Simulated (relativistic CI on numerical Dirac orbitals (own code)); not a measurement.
Computed by Dirac-Coulomb-Breit CI, orbitals from a KLI potential per configuration, QED by a radiative potential, unscaled Slater integrals (own radial code, finite nucleus).

The strongest absorption lines from the ground level of an ion, among the configurations computed and to levels below about 5250 eV (vacuum wavelength in Å, gf): 2.3687 (1.2), 2.3729 (1.1), 2.3940 (1.2), 2.3987 (1.2), 2.4019 (1.3), 2.5871 (1), 10.916 (1.9), 11.377 (1.3).

(1) Which ion is it?
A. Rg LXXXIX
B. Rg LXXXVII
C. Bk LXXIII
D. Og XCIV

## Answers

(1) B. Rg LXXXVII has 25 electrons and the ground level 3s²3p⁶3d⁷ ⁴F9/2; the strongest line goes to 3s²3p⁵3d⁸ ²F°7/2. The pattern of lines fixes the number of electrons, and along that sequence the line energies rise steadily with the charge (about as its square where n changes within one kind of shell, about linearly where n is kept but much faster in heavy ions where fine structure, which grows about as Z⁴, sets the gap, and irregularly where shells cross), which fixes Z. Configurations outside the model, such as inner-shell arrays, can give stronger lines. At this charge energies of transitions that change n are usually good to better than 1 %, and those within a shell (Δn = 0) to a few per cent.

LS names give the leading component of a level, which can be under half, so a name can repeat, a term be missing and a line seem to break the LS rules.

Time and hardware: the run behind this took 2.2 s of wall time on one thread (processor not recorded).
